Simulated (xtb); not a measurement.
xtb input:

```bash
xtb mol.xyz --gfn 1 --opt tight --chrg 0 --uhf 0
```
mol.xyz:
```
6

B     -0.77657967     0.03230627    -0.00413419
N      0.60979542    -0.02536793     0.00324630
H     -1.39837774    -0.98543134    -0.02544751
H     -1.31189213     1.09818051     0.01101914
H      1.19719081     0.79223349     0.02089926
H      1.12740949    -0.88893853    -0.00852404
```

Predict the final energy.

-6.76495 Eh (GFN1-xTB).
